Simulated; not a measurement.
Reactions of CH4INSi, SMILES `N=C([SiH3])I`.

Isolated molecules relaxed with PBE0-D4/def2-TZVP; ΔE leaves out vibrations. CCSD(T)/CBS is the MP2 limit (def2-TZVPP, def2-QZVPP) plus CCSD(T) − MP2 in def2-TZVPP, frozen cores. This one scheme is used for every species, atoms too. For atomizations the MP2-based limit and the directly extrapolated one differ by several kJ/mol either way, and by 10 to 25 for some Ge, Se and Sn compounds, so smaller differences from it don't rank the levels. No spin–orbit coupling; open shells (•) take unrestricted orbitals. Spin–orbit coupling would lower the free atoms: a little for C, Si; strongly for I. Elements past krypton have def2 core potentials. For Ga, I, Mg, Se outer-core shells are correlated without core-valence functions, so the limit isn't a true one: a few kJ/mol of doubt a bond, and 10 to 20 or more in all where bonds break to atoms. Scalar relativity is left out up to krypton. One conformer a species, not always the lowest.

```csv
reaction,CCSD(T)/CBS(def2) (kJ/mol)
`N=C([SiH3])I` + `C[O][Mg][OH]` → `C[O][Mg][O][SiH3]` + `N=CI`,-121
`N=C([SiH3])I` + NH₃ → `N=C(N)[SiH3]` + HI,-7
`N=C([SiH3])I` → `N=CI` + `[SiH2]`,240
`N=C([SiH3])I` + silanol → `N=C(I)O[SiH3]` + SiH₄,?
`N=C([SiH3])I` → C• + 4 H• + I• + N• + Si•,2550
`N=C([SiH3])I` + `NC[SeH]` → `NC[Se][SiH3]` + `N=CI`,?
`N=C([SiH3])I` + `[SiH3]S` → `N=C([SiH3])S[SiH3]` + HI,?
`N=C([SiH3])I` + `F[SiH](F)S` → `F[SiH](F)S[SiH3]` + `N=CI`,-59
`N=C([SiH3])I` + `[NH2][GaH2]` → `N=C(I)[NH][GaH2]` + SiH₄,8
`N=C([SiH3])I` + `N[SiH](N)O` → `N[SiH](N)O[SiH3]` + `N=CI`,-101
```

Task: Fill in the missing values. (Estimate.)

Result: the program gave: `N=C([SiH3])I` + silanol → `N=C(I)O[SiH3]` + SiH₄: +44.5 kJ/mol; `N=C([SiH3])I` + `NC[SeH]` → `NC[Se][SiH3]` + `N=CI`: -66.5 kJ/mol; `N=C([SiH3])I` + `[SiH3]S` → `N=C([SiH3])S[SiH3]` + HI: +1.5 kJ/mol.

Largest T1 diagnostic: 0.014, for `[NH2][GaH2]`.

Wall-clock times of runs on species here (2 to 13 atoms): PBE0-D4/def2-TZVPP single point (21 runs), 0.25 to 6 s each on 2 to 4 threads, plus one NVIDIA H100 GPU for one of the runs; PBE0-D4/def2-TZVP vibrational analysis (18 runs), 0.9 s to 4.4 min each on 2 to 4 threads. They ran on various AMD EPYC and Arm Neoverse processors (where recorded). Some hosts and some GPUs were shared, and the program was a development build.
